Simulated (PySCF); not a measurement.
An unknown gives this computed stick spectrum. Method used: TDDFT PBE0/def2-SVPD, vertical, gas phase, core orbitals frozen in the response in PySCF 2.14.0, density-fitted response routines. Geometries: GFN2-xTB, one conformer each.

```
state  E (eV)       f  main configurations (H = HOMO, L = LUMO)
   S1    5.19  0.0013                    H→L (60%), H→L+1 (19%)
   S2    5.50  0.0082                               H-1→L (78%)
   S3    5.70  0.0006     H→L+1 (46%), H-1→L+1 (34%), H→L (11%)
   S4    5.85   0.021                     H→L+3 (77%), H→L (9%)
   S5    5.92  0.0086   H-1→L+1 (46%), H→L+1 (20%), H-1→L (10%)
   S6    6.20  0.0046                 H→L+2 (73%), H-1→L+1 (9%)
```

Triplets computed (Tamm–Dancoff): 4.81, 5.13 eV.

Question: Which candidate is it?
A. `[SiH3]OCC([SiH3])[SiH3]`
B. `C=Cc1pc(C)cs1`
C. `CCSCCS[SiH3]`
D. `C#C[Si@@H](O[SiH3])SC`

Answer: C. Its S1 lies at 5.19 eV; the nearest of the others has S1 at 4.90 eV. S1 is HOMO→LUMO (60%), HOMO→LUMO+1 (19%). Löwdin shares by element: HOMO sulfur 72%, carbon 16% or more; LUMO sulfur 31%, silicon 30%, hydrogen 8% or more (atoms not listed hold the other 30%). At the same level the other candidates give, for their lowest levels:
- `C#C[Si@@H](O[SiH3])SC`: 4.90 eV (f 0.003); 5.54 eV (f 0.018); 5.92 eV (f 0.006); 6.15 eV (f 0.007); 6.28 eV (f 0.003); T1 4.67 eV; HOMO -6.91, LUMO -0.73 eV
- `C=Cc1pc(C)cs1`: 4.01 eV (f 0.232); 4.39 eV (f 0.115); 4.73 eV (f 0.005); 5.33 eV (f 0.000); 5.72 eV (f 0.083); T1 2.31 eV; HOMO -6.40, LUMO -1.94 eV
- `[SiH3]OCC([SiH3])[SiH3]`: 6.90 eV (f 0.003); 7.50 eV (f 0.004); 7.60 eV (f 0.028); 7.74 eV (f 0.041); 7.91 eV (f 0.057); T1 6.61 eV; HOMO -8.25, LUMO 0.01 eV

Conformer computed: `[CH3:1][CH2:2][S:3][CH2:4][CH2:5][S:6][SiH3:7]`: C1–C2–S3–C4 73°, C2–S3–C4–C5 172°, S3–C4–C5–S6 180°, C4–C5–S6–Si7 -179°.

Without π bonds the low states are Rydberg-like; a valence basis with one diffuse set may place them up to an eV too high.

Cost: 4 timed runs behind this (TDDFT PBE0/def2-SVPD; inputs of 15 to 19 atoms) took 41 s to 2 min of wall time each, on one thread of Arm Neoverse N1 (where recorded). Some hosts were shared with other jobs, which can slow a run.
